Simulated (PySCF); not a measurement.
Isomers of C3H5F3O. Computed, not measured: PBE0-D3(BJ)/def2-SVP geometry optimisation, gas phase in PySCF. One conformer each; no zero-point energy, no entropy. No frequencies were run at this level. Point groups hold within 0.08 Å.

Question: Rank from lowest to highest electronic energy at this level (kcal/mol).
A. `[F:1][CH2:2][O:3][C@H:4]([F:5])[CH2:6][F:7]` with F1–C2–O3–C4 -74°, C2–O3–C4–F5 -78°, O3–C4–C6–F7 -69°
B. `[CH3:1][C@H:2]([OH:3])[C:4]([F:5])([F:6])[F:7]` with C1–C2–O3–H 179°
C. `[CH3:1][O:2][CH2:3][C:4]([F:5])([F:6])[F:7]` with C1–O2–C3–C4 -86°
D. `[OH:1][CH2:2][CH2:3][C:4]([F:5])([F:6])[F:7]` with H–O1–C2–C3 -68°, O1–C2–C3–C4 -179°

Answer: B (0.0), D (3.1), C (14.1), A (23.7).

As drawn, the lowest has an O–H bond and two fluorines on one carbon, which the highest lacks.

| SMILES | E (Eh) | E rel (kcal/mol) | dipole (D) | point group | A, B, C (MHz) |
| --- | --- | --- | --- | --- | --- |
| C[C@H](O)C(F)(F)F | -491.23160 | 0.0 | 1.51 | C1 | 3545, 2429, 1988 |
| OCCC(F)(F)F | -491.22666 | 3.1 | 1.91 | – | 5054, 1461, 1443 |
| COCC(F)(F)F | -491.20920 | 14.1 | 2.08 | C1 | 4654, 1822, 1759 |
| FCO[C@H](F)CF | -491.19375 | 23.7 | 1.53 | C1 | 3584, 1796, 1337 |

Question: As an exercise, what shares would exp(−E/RT) give at 500 K from these electronic energies alone (no entropy, no degeneracies)?

Answer: RT = 0.994 kcal/mol: C[C@H](O)C(F)(F)F 95.8 %, OCCC(F)(F)F 4.2 %, COCC(F)(F)F under 0.1 %, FCO[C@H](F)CF under 0.1 %.

Run times: 4 timed runs behind this (PBE0-D3(BJ)/def2-SVP geometry optimisation; inputs of 12 atoms) took 35 s to 2.5 min of wall time each, on one thread of Arm Neoverse N1 or Arm Neoverse V1 (where recorded). Some hosts were shared, so the times are rough.
